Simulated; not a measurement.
Removal energies from the livermorium ion Lv12+, [Rn] 5f14 6d4, by Delta-SCF beside the eigenvalue of the level emptied. Calculated with a radial shooting solver on a logarithmic mesh with Libxc functionals: scalar-relativistic Kohn-Sham, PBEsol, spin-polarised, spherical densities, finite nucleus; Fermi nuclear charge, rms radius of each element as measured or else 0.836 A^(1/3) + 0.57 fm. Open shells are filled with parallel spins first.

removed from              final configuration  Delta-SCF (eV)  -eigenvalue (eV)
6d                              [Rn] 5f14 6d3          203.77            194.82
6p                          [Hg] 5f14 6p5 6d4          278.58            268.47
5f                              [Rn] 5f13 6d4          323.86            309.09
6s            [Xe] 4f14 5d10 5f14 6s1 6p6 6d4          382.77            370.97

Run times: 5 timed runs behind this needed 0.37 to 0.39 s of wall time each (median 0.37 s), on one thread (processor not recorded).
